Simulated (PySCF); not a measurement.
Compound: C3H10GaNO2Si2.
Z-matrix (Å and degrees, PBE0-D3(BJ)/def2-SVP geometry), rows numbered from 1:
```
Si
N   1  1.7430
Si  2  1.7432  1  120.72
Ga  2  1.8622  1  120.21  3   177.78
O   4  1.9492  2  105.15  1  -140.53
C   5  1.2664  4  126.06  2  -107.99
C   6  1.3958  5  126.74  4    -0.57
C   7  1.3979  6  122.54  5     0.51
O   8  1.2643  7  126.81  6    -1.05
H   1  1.4994  2  112.38  3   -62.88
H   1  1.4978  2  111.42  3    57.22
H   1  1.4953  2  108.87  3   177.21
H   3  1.4976  2  110.30  1   -38.03
H   3  1.4971  2  109.70  1  -157.68
H   3  1.4983  2  113.11  1    82.24
H   4  1.5493  2  124.76  1    -8.85
H   6  1.1047  5  115.30  4   179.19
H   7  1.0896  6  118.73  5   179.74
H   8  1.1048  7  117.84  6   179.00
```

Computed at PBE0/pcSseg-1 (PySCF, non-relativistic), with Q(14N) = 0.02044 b, Q(69Ga) = 0.171 b, Q(17O) = −0.0256 b: N2, 14N (I = 1): χzz = -2.722 MHz, η = 0.026; Ga4, 69Ga (I = 3/2): χzz = -76.45 MHz, η = 0.747; O5, 17O (I = 5/2): χzz = 7.602 MHz, η = 0.806; O9, 17O (I = 5/2): χzz = 7.653 MHz, η = 0.771.

Question: Find the zero-field quadrupole resonance frequencies of 14N at N2.

Answer: From ν± = (3/4)|χ|(1 ± η/3) and ν0 = |χ|η/2: ν+ 2.059 MHz, ν− 2.024 MHz, ν0 0.035 MHz (nitrogen bridging silicon atoms).

Question: Where would the pure quadrupole (NQR) lines of 69Ga at Ga4 fall for the rigid, isolated species?

Answer: From ν = (|χ|/2)√(1 + η²/3): ν = 41.63 MHz (gallium bonded to N, 2 O and H).

Question: Where would the pure quadrupole (NQR) lines of 17O at O5 fall for the rigid, isolated species?

Answer: From the eigenvalues of H = χ/[4I(2I − 1)] × [3Iz² − I(I + 1) + η(Ix² − Iy²)], steps between neighbouring levels, labelled as for η = 0: ±1/2↔±3/2 1.762 MHz, ±3/2↔±5/2 2.076 MHz (oxygen bonded to C and Ga).

Question: Where would the pure quadrupole (NQR) lines of 17O at O9 fall for the rigid, isolated species?

Answer: From the eigenvalues of H = χ/[4I(2I − 1)] × [3Iz² − I(I + 1) + η(Ix² − Iy²)], steps between neighbouring levels, labelled as for η = 0: ±1/2↔±3/2 1.731 MHz, ±3/2↔±5/2 2.102 MHz (oxygen bonded to C and Ga).

In a crystal, neighbours and librations shift these lines. The calculation is non-relativistic, for gallium too. With a basis this small, the couplings can be 20 % off.

One conformer stands for the species.

Timing: the PBE0/pcSseg-1 NMR shielding run behind this (19 atoms in its input) needed 80 s of wall time on one thread of Arm Neoverse V1, with a peak memory of 1.3 GiB. The host was shared, so the time is rough.
